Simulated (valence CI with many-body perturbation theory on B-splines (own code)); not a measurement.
## Energy levels of Lv33+

Computed by configuration interaction combined with many-body perturbation theory (CI+MBPT): five valence electrons over a frozen Dirac-Fock core [Xe] 4f14 5d10, radial functions for each j: 7 s, 7 p, 7 d, 7 f, 4 g, 2 h, with the one-electron correlation potential Σ1, the two-electron term Σ2, the three-electron term Σ3, Breit, model QED; selected CI, second order for the rest (own B-spline code, finite nucleus).

The last digits are not significant, and no measured levels were compared; by estimate large intervals hold to a few tenths of a per cent, small ones and those within an open d or f shell to about a per cent. Among the levels kept, up to 1000 cm⁻¹ of a level comes from second order outside the variational space, and about a tenth of that is noise between levels of different J, which matters for small intervals. The start configuration was taken from a lighter ion of the sequence.

Levels 181 to 210 of 210, with energies above the lowest level, (5f5/2^5) J=5/2. "Leading %" is the weight of the configuration and term that name the level; weights of strongly mixed levels are sums over their largest components and can fall short. In the jj column 3d3/2^4 stands for four electrons in 3d with j = 3/2.

```
No.  Configuration  Term     J  E (cm⁻¹)  Leading %                 Leading jj  Second component
181          5f⁴6s    ⁴F   5/2    304180         29  5f5/2^2 5f7/2^2 6s (97 %)     24 % 5f⁴6s ⁴G
182            5f⁵   ²D°   3/2    304410         42     5f5/2^3 5f7/2^2 (51 %)      20 % 5f⁵ ⁴F°
183            5f⁵   ²K°  15/2    304550         52     5f5/2^2 5f7/2^3 (92 %)      26 % 5f⁵ ⁴K°
184          5f⁴6s    ²P   1/2    304590         53  5f5/2^2 5f7/2^2 6s (94 %)     20 % 5f⁴6s ⁴P
185          5f⁴6s    ⁴I   9/2    304610         25  5f5/2^2 5f7/2^2 6s (96 %)     18 % 5f⁴6s ⁴H
186          5f⁴6s    ²F   7/2    305080         26  5f5/2^2 5f7/2^2 6s (92 %)     18 % 5f⁴6s ⁴F
187          5f⁴6s    ²I  13/2    305300         24  5f5/2^2 5f7/2^2 6s (87 %)     22 % 5f⁴6s ⁴H
188          5f⁴6s    ²I  11/2    305420         27  5f5/2^2 5f7/2^2 6s (87 %)     16 % 5f⁴6s ⁴K
189            5f⁵   ⁴G°   7/2    305620         35     5f5/2^2 5f7/2^3 (91 %)      31 % 5f⁵ ⁴D°
190          5f⁴6s    ⁴I  15/2    305750         37  5f5/2^2 5f7/2^2 6s (97 %)     23 % 5f⁴6s ²L
191         5f³6s²   ⁴I°  11/2    306970         46  5f5/2^2 5f7/2 6s^2 (53 %)      18 % 5f⁵ ²I°
192          5f⁴6s    ²D   5/2    309520         24  5f5/2^2 5f7/2^2 6s (94 %)     19 % 5f⁴6s ⁴F
193            5f⁵   ⁴H°   7/2    309600         26     5f5/2^2 5f7/2^3 (84 %)      21 % 5f⁵ ²F°
194            5f⁵   ²K°  13/2    309770         34     5f5/2^2 5f7/2^3 (87 %)      23 % 5f⁵ ⁴H°
195          5f⁴6s    ⁴H   9/2    310500         26  5f5/2^2 5f7/2^2 6s (95 %)     24 % 5f⁴6s ⁴F
196          5f⁴6s    ⁴G   7/2    310550         27  5f5/2^2 5f7/2^2 6s (93 %)     16 % 5f⁴6s ⁴F
197          5f⁴6s    ²K  13/2    310670         29  5f5/2^2 5f7/2^2 6s (96 %)     18 % 5f⁴6s ⁴H
198          5f⁴6s    ⁴M  21/2    312000         51  5f5/2^2 5f7/2^2 6s (94 %)     49 % 5f⁴6s ²N
199          5f⁴6s    ²I  11/2    312940         35  5f5/2^2 5f7/2^2 6s (90 %)     21 % 5f⁴6s ⁴I
200            5f⁵   ²I°  11/2    312960         39     5f5/2^2 5f7/2^3 (78 %)      17 % 5f⁵ ⁴H°
201            5f⁵   ²H°   9/2    313650         29     5f5/2^2 5f7/2^3 (76 %)      25 % 5f⁵ ⁴G°
202            5f⁵   ²M°  17/2    314110         52     5f5/2^2 5f7/2^3 (95 %)      42 % 5f⁵ ⁴K°
203          5f⁴6s    ⁶D   7/2    315350         23  5f5/2^2 5f7/2^2 6s (89 %)     18 % 5f⁴6s ⁴F
204            5f⁵   ²P°   1/2    315950         52     5f5/2^2 5f7/2^3 (94 %)      28 % 5f⁵ ⁴P°
205          5f⁴6s    ²I  11/2    316580         23  5f5/2^2 5f7/2^2 6s (72 %)     19 % 5f⁴6s ⁴H
206            5f⁵   ²F°   5/2    316830         46     5f5/2^2 5f7/2^3 (59 %)      15 % 5f⁵ ²D°
207          5f⁴6s    ²K  13/2    317420         31  5f5/2^2 5f7/2^2 6s (91 %)     17 % 5f⁴6s ²I
208            5f⁵   ⁴F°   3/2    318740         33     5f5/2^2 5f7/2^3 (70 %)      25 % 5f⁵ ⁴D°
209            5f⁵   ²I°  13/2    318800         49     5f5/2^2 5f7/2^3 (93 %)      33 % 5f⁵ ²K°
210          5f⁴6s    ⁶D   5/2    319110         30  5f5/2^2 5f7/2^2 6s (81 %)     18 % 5f⁴6s ²D
```

Where two levels of one J and parity lie close, their mixing, g and order are uncertain.

Timing: the calculation behind this took 40 min on one thread of Arm Neoverse N1. The host was shared with other jobs, which can slow a run.
